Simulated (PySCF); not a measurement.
Intended: hydrogen telluride (H2Te), singlet, geometry from GFN2-xTB (core potentials on Te), HF/def2-TZVP (PySCF).

Input for PySCF:
```python
from pyscf import gto, scf

mol = gto.Mole()
mol.atom = '''
Te   -0.00025927    0.04373338    0.00203842
H    -1.13139252   -1.14269398   -0.07705391
H     1,14487465   -1.13144164   -0.02894369
'''
mol.basis = 'def2-tzvp'
mol.ecp = {'Te': 'def2-tzvp'}
mol.verbose = 4
mol.build()

mf = scf.RHF(mol)
mf.kernel()
```

Output, abridged:

```
cycle= 30 E= -267.557180093475  delta_E= 0.00712  |g|= 0.359  |ddm|= 0.0779
  HOMO = -0.229222426014926  LUMO = -0.145912841855937  gap/eV = 2.26697
cycle= 31 E= -267.601995963032  delta_E= -0.0448  |g|= 0.369  |ddm|= 1.79
  HOMO = -0.245147452640257  LUMO = -0.184921268431196  gap/eV = 1.63884
cycle= 32 E= -267.642951932254  delta_E= -0.041  |g|= 0.253  |ddm|= 0.35
  HOMO = -0.230601024954729  LUMO = -0.190997355090441  gap/eV = 1.07767
cycle= 33 E= -267.648727221576  delta_E= -0.00578  |g|= 0.232  |ddm|= 0.0813
  HOMO = -0.233435940764587  LUMO = -0.191881716086866  gap/eV = 1.13075
cycle= 34 E= -267.647426057586  delta_E= 0.0013  |g|= 0.237  |ddm|= 0.0338
  HOMO = -0.224159078758556  LUMO = -0.185310836841147  gap/eV = 1.05711
cycle= 35 E= -267.582219545653  delta_E= 0.0652  |g|= 0.273  |ddm|= 1.67
  HOMO = -0.254923003620704  LUMO = -0.140186318854751  gap/eV = 3.12214
cycle= 36 E= -267.570761747148  delta_E= 0.0115  |g|= 0.313  |ddm|= 0.142
  HOMO = -0.237100769351207  LUMO = -0.175441103154077  gap/eV = 1.67784
cycle= 37 E= -267.579199028355  delta_E= -0.00844  |g|= 0.283  |ddm|= 0.106
  HOMO = -0.217904846328078  LUMO = -0.214030114246082  gap/eV = 0.10544
cycle= 38 E= -267.651739838366  delta_E= -0.0725  |g|= 0.221  |ddm|= 1.69
  HOMO = -0.263900256440479  LUMO = -0.139415536843615  gap/eV = 3.38740
cycle= 39 E= -267.569556328286  delta_E= 0.0822  |g|= 0.319  |ddm|= 1.71
  HOMO = -0.255792553921943  LUMO = -0.151621568095834  gap/eV = 2.83464
cycle= 40 E= -267.573067395359  delta_E= -0.00351  |g|= 0.307  |ddm|= 0.0403
  HOMO = -0.27190413843095  LUMO = -0.126742121248443  gap/eV = 3.95006
cycle= 41 E= -267.566249866675  delta_E= 0.00682  |g|= 0.33  |ddm|= 0.0795
  HOMO = -0.217872787727589  LUMO = -0.12978297548756  gap/eV = 2.39705
cycle= 42 E= -267.594479913662  delta_E= -0.0282  |g|= 0.387  |ddm|= 1.76
  HOMO = -0.255992668478277  LUMO = -0.14835619936357  gap/eV = 2.92894
cycle= 43 E= -267.612638326523  delta_E= -0.0182  |g|= 0.344  |ddm|= 0.878
  HOMO = -0.253403269423909  LUMO = -0.188633432050615  gap/eV = 1.76248
cycle= 44 E= -267.641471323142  delta_E= -0.0288  |g|= 0.26  |ddm|= 0.509

WARN: HOMO -0.212117797059972 == LUMO -0.211280506215112

cycle= 45 E= -267.653575574677  delta_E= -0.0121  |g|= 0.214  |ddm|= 0.146
  HOMO = -0.298799961379571  LUMO = -0.0786722301384728  gap/eV = 5.98998
cycle= 46 E= -267.552516110275  delta_E= 0.101  |g|= 0.372  |ddm|= 1.75
  HOMO = -0.277552022583683  LUMO = -0.107677267728286  gap/eV = 4.62253
cycle= 47 E= -267.561288634936  delta_E= -0.00877  |g|= 0.346  |ddm|= 0.0938
  HOMO = -0.290869637302987  LUMO = -0.0803688501098909  gap/eV = 5.72802
cycle= 48 E= -267.553057653035  delta_E= 0.00823  |g|= 0.371  |ddm|= 0.0845
  HOMO = -0.266759228098493  LUMO = -0.121657874079104  gap/eV = 3.94841
cycle= 49 E= -267.565489133584  delta_E= -0.0124  |g|= 0.332  |ddm|= 0.13
  HOMO = -0.273086730065136  LUMO = -0.111116719264788  gap/eV = 4.40743
cycle= 50 E= -267.562396319657  delta_E= 0.00309  |g|= 0.342  |ddm|= 0.0326
SCF not converged.
SCF energy = -267.562396319657
```

Q: Diagnose this run.

A: A coordinate of atom 3 has a decimal comma. The run doesn't converge: `SCF not converged.`. Mend: use a decimal point.
```diff
-H     1,14487465   -1.13144164   -0.02894369
+    H     1.14487465   -1.13144164   -0.02894369
 '''
```
The mended run converges to -268.15245 Eh.
